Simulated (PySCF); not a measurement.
Mean polarisability (bohr³) of eight silicon and germanium compounds: PBE beside ωB97X, computed with PySCF for isolated molecules in the bases named; differences from unrounded values. The eight are the first of their class met in an unordered collection, after screening for sound electronic states; none was chosen by its value. Each molecule has one DFT geometry for both levels.

| molecule | basis | ωB97X | PBE | difference |
|---|---|---|---|---|
| CH7ClOSi3, SMILES [SiH2]1[C@H](O)[SiH2][Si@@H]1Cl | def2-TZVP | 109.8 | [?] | [?] |
| Ge(H)(F)2(OMe) (CH4F2GeO), SMILES [GeH]([O]C)([F])[F] | def2-TZVP | 41.3 | 43.9 | 2.6 |
| C3H6N2Si, SMILES [SiH2]1N=CC=NC1 | def2-TZVP | 69.8 | 74.0 | 4.2 |
| Ge(H)(Cl)2(vinyl) (C2H4Cl2Ge), SMILES [GeH]([Cl])([Cl])[CH]=C | def2-TZVP | 74.4 | 77.8 | 3.4 |
| H7NO2Si2, SMILES N[SiH2]O[SiH2]O | def2-TZVP | 61.6 | 65.5 | 4.0 |
| C3H9NSi, SMILES [SiH3][C@H]1CCN1 | def2-TZVP | 68.8 | 72.9 | 4.1 |
| GeFCl₃, SMILES [F][Ge]([Cl])([Cl])[Cl] | def2-TZVP | 60.6 | [?] | [?] |
| C2H8O2Si, SMILES CO[Si@@H](C)O | def2-TZVP | 55.0 | [?] | [?] |

Some entries are withheld; supply them. (An estimate is asked for; the answer gives what the named calculation found.)


- C2H8O2Si, SMILES CO[Si@@H](C)O, PBE: 58.0
- C2H8O2Si, SMILES CO[Si@@H](C)O, difference: 3.0
- CH7ClOSi3, SMILES [SiH2]1[C@H](O)[SiH2][Si@@H]1Cl, PBE: 116.6
- CH7ClOSi3, SMILES [SiH2]1[C@H](O)[SiH2][Si@@H]1Cl, difference: 6.7
- GeFCl₃, SMILES [F][Ge]([Cl])([Cl])[Cl], PBE: 64.0
- GeFCl₃, SMILES [F][Ge]([Cl])([Cl])[Cl], difference: 3.4

PBE lies below ωB97X in 0 and above it in 8 of the eight; the mean signed difference is 3.9 and the largest 6.7 bohr³.
